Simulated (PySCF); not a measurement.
**Identify the compound**

An unknown has the formula C2H14NPSi4. Its calculated NMR data are:

1H NMR (600 MHz, computed): δ 4.30 (m, 1H), 4.30 (m, 2H), 3.98 (m, 2H), 1.23 (m, 2H), 1.18 (t, 3H), 0.94 (q, 2H), 0.28 (br s, 2H).

13C{1H} NMR (computed): δ 13.8 (CH2), 11.9 (CH3).

PySCF 2.14.0 with density-fitted response routines calculation with GFN2-xTB geometry and GIAO PBE0/pcSseg-1 shieldings; no solvent, rapidly exchanging positions averaged, relativity neglected, one conformer.

Referencing at the same level of theory: TMS for 1H, 13C.

Which candidate is it?
A. C[Si@@H]1[SiH2][Si@H](C)[Si@@]1(N)P
B. C[Si@@H]1[SiH2]NC[SiH2][Si@@H]1P
C. CC[Si@]1(N)[SiH2][Si@@H](P)[SiH2]1
D. C[Si@@H]1[SiH2][Si@H](C)[Si@]1(N)P

## Answers

C. 

2 carbon signals for 2 carbons: no two carbons are equivalent. Carbon types of the structure: 1 × CH2, 1 × CH3, leaving 9 H on heteroatoms. δC 13.8: sp3 CH2 bonded to Si. δC 11.9: methyl carbon; aliphatic region, no heteroatom directly attached. δH 1.23: hydrogen on a phosphorus bonded to Si. δH 1.18: hydrogen on a methyl carbon. δH 0.28: hydrogen on a nitrogen bonded to Si; exchangeable, gas-phase position.

The others: C[Si@@H]1[SiH2][Si@H](C)[Si@]1(N)P would give 1 carbon signal, not 2; C[Si@@H]1[SiH2][Si@H](C)[Si@@]1(N)P would give 1 carbon signal, not 2; C[Si@@H]1[SiH2]NC[SiH2][Si@@H]1P would give 10 signals for carbon-bound and other non-exchanging H, not 6.

Exchangeable OH/NH protons stand at their gas-phase positions; hydrogen bonding in a real sample shifts them, mostly to higher δ. Splittings by 31P in the carbon and heteronuclear signals aren't shown, as no couplings were computed. Shifts are as computed. Against solution values, carbons near 30 ppm lie about +3 ppm off and those near 130 ppm about +5 ppm. Of 1309 compounds with measured shifts, 239 miss one by over three times the rms of a fit or turn the order of signals round; such compounds aren't used in these exercises. Multiplicities follow the n + 1 count of equivalent neighbours, as no J values were calculated; m marks all less simple cases, F and P coupling included.

Time and hardware: 4 timed runs behind this (PBE0/pcSseg-1 NMR shielding; inputs of 22 atoms) took 70 s to 2.2 min of wall time each, on one thread of Arm Neoverse N1 or Arm Neoverse V1. The hosts were shared, so the times are rough.
